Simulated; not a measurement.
The input (input.yaml):

```yaml
crystal:
  periodic: [false, false, false]
  atoms:
    - { symbol: B, position_ang: [0.0, 0.0, 0.0] }
    - { symbol: H, position_ang: [0.0, 0.0, 1.54] }
    - { symbol: "N", position_ang: [1.3423, 0.0, -0.775] }
    - { symbol: H, position_ang: [1.8089, -0.9179, -1.0268] }
    - { symbol: H, position_ang: [1.7937, 0.9179, -1.0532] }
    - { symbol: O, position_ang: [-1.2211, 0.0, -0.705] }
    - { symbol: H, position_ang: [-1.7308, -0.8467, -0.4965] }
    - { symbol: P, position_ang: [0.0991, 2.0949, 0.6969] }
    - { symbol: H, position_ang: [0.6595, 2.1347, 2.001] }
    - { symbol: H, position_ang: [0.9104, 2.8515, -0.1895] }
    - { symbol: H, position_ang: [0.0413, 0.873, 1.6712] }
basis:
  gaussian: { orbitals: "6-31G*" }
hamiltonian:
  xc: pbe
  dispersion: d4
relax:
  f_tol: 0.15
  max_steps: 25
  restrain:
    - { distance: [0, 7], at: 1.91, k: 30.0 }
    - { distance: [10, 1], at: 0.66, k: 30.0 }
    - { distance: [0, 1], at: 2.39, k: 30.0 }
    - { distance: [10, 7], at: 2.62, k: 30.0 }
output:
  orbitals: {}
```

Run as:

```bash
$ dft run input.yaml --threads 1 --pin off --max-ram 2048MiB --backend cpu --events-out ev --progress --plain --runs-dir out
```

Hardware: 1 thread of Arm Neoverse V2, on a shared host.

Roughly how long does this run take, and how much memory?

61 s, with a peak of 0.14 GiB, for 24 ionic steps.
